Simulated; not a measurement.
Results at the PBE0-D4/def2-TZVP geometry: size of the dipole moment (B3LYP/def2-TZVPP) 1.72 D; HOMO–LUMO gap (PBE0/def2-TZVPP) 6.15 eV; HOMO energy (ωB97M-V/def2-TZVPP) -8.91 eV.

Each molecule was computed in one conformer, which needn't be the lowest.

Which molecule gave them?
A. `C[C]1(F)[NH][AlH]1`
B. `CS[SiH2]BO`
C. `[SiH3]C[O][ZnH]`
D. `[CH3][Sb]([CH3])[SH]`

D. The others give `CS[SiH2]BO`: 2.11, 5.32, -8.89; `C[C]1(F)[NH][AlH]1`: 2.37, 5.60, -8.75; `[SiH3]C[O][ZnH]`: 0.72, 6.63, -9.37.

B3LYP here is the variant with VWN-RPA as its local correlation; programs differ in this.

Wall times of runs on species here: PBE0-D4/def2-TZVP relaxation (4 runs), 17 to 86 s each. They ran on 4 threads of Arm Neoverse V1 or Arm Neoverse V2. Shared hosts; development build.
